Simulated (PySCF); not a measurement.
Bk⁷²⁺: ionisation energy

Bk⁷²⁺ [Ar] 3d7 (4F) → Bk⁷³⁺ [Ar] 3d6 (5D), as a difference of total energies. Calculation: PySCF 2.14, in an uncontracted even-tempered set (17 s from 23 bohr⁻², ratio 2.5; 13 p from 30 bohr⁻², ratio 2.5; 7 d from 30 bohr⁻², ratio 2.5; 4 f from 120 bohr⁻², ratio 2.7; 3 g from 180 bohr⁻², ratio 2.7); the spin-free X2C one-electron Hamiltonian (Gaussian nucleus). Correlated levels: outer shells: [Ne] frozen; virtual orbitals above 40 to 60 times the deepest correlated orbital energy dropped. The calculations carry no spin-orbit coupling.

```json
{"method": "UHF", "ionisation energy (eV)": "9145.8"}
{"method": "LDA", "ionisation energy (eV)": "9143.0"}
{"method": "PBE", "ionisation energy (eV)": "9145.3"}
{"method": "PBE0", "ionisation energy (eV)": "9145.9"}
{"method": "r2SCAN", "ionisation energy (eV)": "9148.3"}
{"method": "BP86", "ionisation energy (eV)": "9146.5"}
{"method": "TPSS", "ionisation energy (eV)": "9145.3"}
{"method": "MP2 (outer shells)", "ionisation energy (eV)": "9147.0"}
{"method": "SCS-MP2 (outer shells)", "ionisation energy (eV)": "9147.2"}
```

Spin-orbit coupling is strong in these open shells (close to jj coupling). The scalar numbers leave it out and a first-order estimate fails, so it can dominate the gap to the real levels.

Breit and QED terms and the two-electron picture change are absent.

For comparison: 9050 ± 70 eV (theoretical estimate listed by NIST; NIST Atomic Spectra Database, ionization energies).
